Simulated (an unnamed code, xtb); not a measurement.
One start relaxed at several levels (xtb for GFN2-xTB, else the unnamed code in def2-TZVP; the unnamed code runs restricted): C2H9NSi (intended: SMILES C[SiH2]CN), every atom displaced at random, sigma 0.10 A.

```xyz
13

C     -1.3714     0.4935    -1.1854
Si     0.4594    -0.2431    -1.1024
C      1.0315    -0.0239     0.8447
N      0.0670    -0.6836     1.7067
H     -1.2610     1.3654    -1.0766
H     -1.6310     0.4961    -2.2822
H     -2.0541    -0.1318    -0.5302
H      1.3464     0.3178    -1.8034
H      0.4873    -1.5721    -1.1701
H      1.1574     0.9506     1.0274
H      1.9932    -0.2927     0.9307
H     -0.7613    -0.1889     1.7852
H      0.5365    -0.4873     2.8557
```
Charge 0, spin multiplicity 1.

Bonds are judged by distance (1.2 times the sum of covalent radii, 1.32 for bridging hydrogen, 1.5 where pieces are held stiffly; atoms across a flat four-ring of two O, N, S or halogen bridges, and doubly bridged s-block atoms, are not joined).

| level | first stationary point | lowering from it (kcal/mol) | final structure | point group | C–N bonds (Å) | C–Si bonds (Å) | C–H bonds (Å) | lowest mode (cm⁻¹) | rough cost (core-s, shared machine) |
|---|---|---|---|---|---|---|---|---|---|
| GFN2-xTB | minimum | 0.0 | same bonds | C1 | 1.460 | 1.901 to 1.911 | 1.086 to 1.102 | 64 | - |
| PBE | minimum | 0.0 | same bonds | C1 | 1.473 | 1.886 to 1.899 | 1.100 to 1.111 | 88 | 200 |
| PBE0 | minimum | 0.0 | same bonds | C1 | 1.460 | 1.874 to 1.887 | 1.093 to 1.103 | 90 | 500 |

GFN2-xTB: Another start of this set ends 0.39 kcal/mol lower at this level (same bonds; that end against this one: another conformation or arrangement; C1).
